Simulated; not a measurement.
Geometry (Å), basis def2-QZVPP:
```xyz
2

Mg     0.00000     0.00000    -0.13408
H      0.00000     0.00000     1.60895
```

Output of a run of the program:

```
Functional definition: PBE0
integrals: 0.01 GiB planned
438 factors; their error is unknown
mean field: 0.22 GiB planned
mean field evaluation 1: about -5455.6774 eV, gradient 8.6e0 eV
mean field evaluation 2: about -5456.0972 eV, gradient 5.8e0 eV
mean field evaluation 4: about -5456.4498 eV, gradient 1.4e-1 eV
mean field evaluation 8: about -5456.4945 eV, gradient 2.1e-2 eV
mean field -5456.49447897 eV, -200.5224735573 hartree, gradient 4.7e-5 eV, S^2 0.754493; 0 other end points of the search recorded, 0 dependent functions left out
reference -5456.49451117 eV, -200.5224747408 hartree; 7, 6 occupied and 86, 87 virtual orbitals, 438 factors
Total energy: -5456.49451117 eV, -200.5224747408 hartree
```

Q: Write an input that produces this run.

A: One answer among several that fit: 
Input:
```yaml
crystal:
  periodic: [false, false, false]
  atoms:
    - {symbol: Mg, position_ang: [-0.00000000, -0.00000000, -0.13407931]}
    - {symbol: H, position_ang: [0.00000000, 0.00000000, 1.60895168]}
basis:
  gaussian:
    orbitals: def2-QZVPP.json
hamiltonian:
  xc: {name: PBE0}
magnetization: {spin_polarized: true, initial_magnetization: 1}
```
A basis named .json is the Basis Set Exchange file of that set.
